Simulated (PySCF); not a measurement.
**Cm(72+): ionisation energy**

Cm(72+) [Ar] 3d6 [3d3/2^4 3d5/2^2, M_J = 4] → Cm(73+) [Ar] 3d5 [3d3/2^4 3d5/2^1, M_J = 5/2], as a difference of total energies. Calculation: PySCF 2.14, in an even-tempered Gaussian basis (15 s from 27 bohr⁻², ratio 2.8; 13 p from 35 bohr⁻², ratio 2.8; 8 d from 35 bohr⁻², ratio 2.8; 3 f from 120 bohr⁻², ratio 3); the two-component X2C-1e Hamiltonian. Correlated levels: [Ne] frozen; the 72 highest virtual spinors dropped. "Screened" scales the spin-orbit matrix elements by Boettger's factors to mimic the two-electron term; Breit and QED terms are absent.

| method | ionisation energy (eV) |
| --- | --- |
| GHF (spin-free) | 9080.3 |
| GMP2 (spin-free) | 9081.3 |
| GHF (screened spin-orbit) | 9007.1 |
| GMP2 (screened spin-orbit) | 9006.8 |

Breit and QED terms and the two-electron picture change are absent.

The spin-free rows relax to the high-spin LS determinant and lack the spin-orbit shift.

The labels give the starting determinants; with spin-orbit coupling the two ends relaxed to ⟨J²⟩ = 20.00, ⟨L²⟩ = 14.02, ⟨S²⟩ = 2.75 and ⟨J²⟩ = 8.75, ⟨L²⟩ = 7.36, ⟨S²⟩ = 2.67.

For comparison: 9000 ± 70 eV (theoretical estimate listed by NIST; NIST Atomic Spectra Database, ionization energies).
